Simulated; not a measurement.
The numbers below are computed, except where a source is named.
Rf+, configuration [Rn] 5f14 6d1 7s2 (the NIST ground configuration). Level of theory: scalar-relativistic Kohn-Sham, PBE, spin-polarised, spherical densities, finite nucleus; open shells are filled with parallel spins first (spin-orbit coupling, left out, can overturn this in heavy ions); Fermi nuclear charge, rms radius 5.95 fm (estimated from 0.836 A^(1/3) + 0.57 fm) (a radial shooting solver on a logarithmic mesh with Libxc functionals).

Local quantities along the radius. ELF = 1/(1 + alpha^2) is the electron localisation function; alpha = (tau - tau_W)/tau_unif compares the Pauli kinetic energy density with that of the uniform gas (summed over spins). tau is taken from the large components.

| r (bohr) | ELF | alpha |
|---|---|---|
| 0.0005686 | 1.000 | 0.01379 |
| 0.0006727 | 1.000 | 0.01502 |
| 0.0007894 | 1.000 | 0.01643 |
| 0.0009263 | 1.000 | 0.01813 |
| 0.001096 | 1.000 | 0.02033 |
| 0.001286 | 0.999 | 0.02293 |
| 0.001509 | 0.999 | 0.02621 |
| 0.001785 | 0.999 | 0.03065 |
| 0.002095 | 0.999 | 0.03620 |
| 0.002458 | 0.998 | 0.04361 |
| 0.002908 | 0.997 | 0.05431 |
| 0.003413 | 0.995 | 0.06870 |
| 0.004005 | 0.992 | 0.08943 |
| 0.004737 | 0.985 | 0.1220 |
| 0.005559 | 0.972 | 0.1698 |
| 0.006524 | 0.944 | 0.2445 |
| 0.007717 | 0.880 | 0.3698 |
| 0.009056 | 0.763 | 0.5566 |
| 0.01063 | 0.595 | 0.8246 |
| 0.01257 | 0.428 | 1.156 |
| 0.01475 | 0.343 | 1.383 |
| 0.01731 | 0.349 | 1.365 |
| 0.02048 | 0.447 | 1.112 |
| 0.02403 | 0.588 | 0.8363 |
| 0.0282 | 0.703 | 0.6499 |
| 0.03336 | 0.750 | 0.5766 |
| 0.03915 | 0.716 | 0.6305 |
| 0.04595 | 0.589 | 0.8355 |
| 0.05435 | 0.413 | 1.192 |
| 0.06378 | 0.349 | 1.365 |
| 0.07485 | 0.441 | 1.125 |
| 0.08854 | 0.616 | 0.7903 |
| 0.1039 | 0.698 | 0.6579 |
| 0.1219 | 0.639 | 0.7523 |
| 0.1442 | 0.432 | 1.146 |
| 0.1693 | 0.327 | 1.434 |
| 0.1986 | 0.460 | 1.084 |
| 0.235 | 0.662 | 0.7147 |
| 0.2757 | 0.706 | 0.6454 |
| 0.3236 | 0.581 | 0.8493 |
| 0.3828 | 0.337 | 1.403 |
| 0.4492 | 0.321 | 1.454 |
| 0.5271 | 0.536 | 0.9310 |
| 0.6236 | 0.641 | 0.7476 |
| 0.7318 | 0.590 | 0.8344 |
| 0.8588 | 0.502 | 0.9962 |
| 1.016 | 0.468 | 1.067 |
| 1.192 | 0.490 | 1.019 |
| 1.399 | 0.496 | 1.007 |
| 1.655 | 0.425 | 1.164 |
| 1.942 | 0.303 | 1.518 |
| 2.279 | 0.227 | 1.845 |
| 2.696 | 0.265 | 1.664 |
| 3.164 | 0.405 | 1.211 |
| 3.713 | 0.525 | 0.9511 |
| 4.392 | 0.494 | 1.012 |
| 5.154 | 0.301 | 1.523 |
| 6.048 | 0.092 | 3.146 |
| 7.154 | 0.011 | 9.300 |
| 8.396 | 0.001 | 35.59 |
| 9.853 | 0.000 | 186.2 |

On this mesh the ELF has minima near r = 0.015, 0.064, 0.17, 0.45, 1.0, 2.3 bohr, which separate the shells, and maxima near 0.033 (0.75), 0.10 (0.70), 0.28 (0.71), 0.62 (0.64), 1.4 (0.50), 3.7 (0.53).

Timing: the calculation behind this took 0.39 s of wall time on one thread (processor not recorded).
